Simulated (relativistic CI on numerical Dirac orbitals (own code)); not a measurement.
Radial parameters of Ra14+

Computed by Dirac-Coulomb-Breit CI, separate exchange-only KLI orbitals for each configuration, a model potential for QED, unscaled Slater integrals (own radial code, finite nucleus).

Slater integrals F^k, G^k are unscaled and averaged over j, outside the closed core [Kr] 4d10 4f14; ζ comes from projecting the Hamiltonian with its Breit term on Σ l·s of the shell.

- 5s²5p⁶5d⁶: F^2(5d,5d) = 116140, F^4(5d,5d) = 79749, ζ(5d) = 21038 cm⁻¹; <r>(5d) = 0.9093, <r^2>(5d) = 0.9292 (bohr units).
- 5s²5p⁶5d⁵5f: F^2(5d,5d) = 116350, F^4(5d,5d) = 79895, ζ(5d) = 21282, F^2(5d,5f) = 98558, F^4(5d,5f) = 65763, G^1(5d,5f) = 119810, G^3(5d,5f) = 75653, G^5(5d,5f) = 54679, ζ(5f) = 2134.3 cm⁻¹; <r>(5d) = 0.907, <r^2>(5d) = 0.9249, <r>(5f) = 1.116, <r^2>(5f) = 1.412 (bohr units).
- 5s²5p⁵5d⁷: ζ(5p) = 225300, F^2(5d,5d) = 116310, F^4(5d,5d) = 79864, F^2(5p,5d) = 121460, G^1(5p,5d) = 150070, G^3(5p,5d) = 95373, ζ(5d) = 21243 cm⁻¹; <r>(5p) = 0.7916, <r^2>(5p) = 0.7017, <r>(5d) = 0.9077, <r^2>(5d) = 0.926 (bohr units).

(1) Give the Racah parameters of the d shell in 5s²5p⁶5d⁶.

In this model ζ of a weakly bound d, f or g electron outside closed shells comes out too small, for d by up to a factor of two or three and at times with the wrong sign; that of an outer p electron is too small as well.

Averages of the first 10 configurations, taken without configuration mixing, which lowers the lowest level and can move excited configurations by several eV; other configurations of the list can lie among them:

| Configuration | Parity | States | Average energy above the lowest level (eV) |
| --- | --- | --- | --- |
| 5s²5p⁶5d⁶ | even | 210 | 13.4 |
| 5s²5p⁶5d⁵5f | odd | 3528 | 112.5 |
| 5s²5p⁵5d⁷ | odd | 720 | 120.6 |
| 5s²5p⁶5d⁵6s | even | 504 | 83.4 |
| 5s²5p⁴5d⁸ | even | 675 | 229.7 |
| 5s²5p⁶5d⁵6p | odd | 1512 | 113.7 |
| 5s²5p⁶5d⁴6s² | even | 210 | 156.6 |
| 5s²5p⁶5d⁵5g | even | 4536 | 185.5 |
| 5s5p⁶5d⁷ | even | 240 | 208.7 |
| 5s²5p⁶5d⁴5f6s | odd | 5880 | 184.2 |

Answers

(1) B = F²/49 − 5F⁴/441 = 1466 cm⁻¹ and C = 35F⁴/441 = 6329 cm⁻¹.

The run behind this needed 2.3 s on one thread (processor not recorded).
